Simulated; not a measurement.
A nudged elastic band was laid between two geometries of ClH3Sn (5 atoms, charge 0, multiplicity 1).

These are results of RKS revPBE-D4/def2-mTZVP, not measurements.

| Item | Value |
| --- | --- |
| movable images | 9 |
| climbing image | yes |
| spring | 5.0 eV/Å² |
| optimiser | quadratic models (default) |
| start path | through a guess of the saddle point |
| force threshold | 0.05 eV/Å |
| iteration limit | 60 |
| end points | relaxed |

Image 0:

```xyz
5
Properties=species:S:1:pos:R:3
Sn 0.166 0.000 0.287
H -0.012 0.000 1.999
Cl 2.511 0.000 -0.121
H -0.436 1.434 -0.448
H -0.436 -1.434 -0.448
```

Image 10:

```xyz
5
Properties=species:S:1:pos:R:3
Sn -0.981 0.000 0.115
H 1.729 0.000 2.261
Cl 1.929 0.000 0.970
H -0.442 1.277 -1.039
H -0.442 -1.277 -1.039
```

(1) What changes between the two ends?

(2) What energy profile does the band end with?

(3) What is the geometry of the highest image?

(4) What are the harmonic wavenumbers there?

The band took 10 iterations and roughly 110 core-seconds.

Answers

(1) Bonds broken: Sn1–H2, Sn1–Cl3. Bonds formed: H2–Cl3. ClH3Sn becomes ClH + H2Sn.

(2) It converged. The highest image is number 5 of 0 to 10, 174.0 kJ/mol above the first end and 42.6 kJ/mol above the last; the last end lies 131.4 kJ/mol above the first. A vibrational analysis at the climbing image gives one clearly imaginary mode, 821i cm⁻¹: a first-order saddle point. The orbitals stay closed-shell, which can raise the energy where a bond breaks towards radicals; this wasn't checked here.

```
image  path coordinate (Å)  energy (kJ/mol)  Sn1–H2 (Å)  Sn1–Cl3 (Å)  H2–Cl3 (Å)
    0                 0.00              0.0        1.72         2.38        3.29
    1                 0.31              7.9        1.71         2.38        3.02
    2                 0.61             36.1        1.70         2.41        2.69
    3                 0.92             90.1        1.70         2.50        2.35
    4                 1.23            149.4        1.73         2.63        2.04
    5                 1.53            174.0        1.84         2.77        1.72
    6                 1.83            157.7        2.08         2.91        1.44
    7                 2.13            144.2        2.43         3.08        1.34
    8                 2.43            138.9        2.78         3.09        1.31
    9                 2.73            133.9        3.11         3.05        1.31
   10                 3.03            131.4        3.46         3.03        1.31
```

(3) 
```xyz
5
Properties=species:S:1:pos:R:3
Sn -0.374 0.000 0.395
H 1.010 0.000 1.613
Cl 2.387 0.000 0.579
H -0.615 1.378 -0.659
H -0.615 -1.378 -0.659
```

(4) 821i, 209, 357, 483, 550, 755, 1381, 1745, 1773 cm⁻¹.

Time of the run: 110 s on 1 thread of Arm Neoverse V2, on a shared host, peak memory 0.11 GiB.
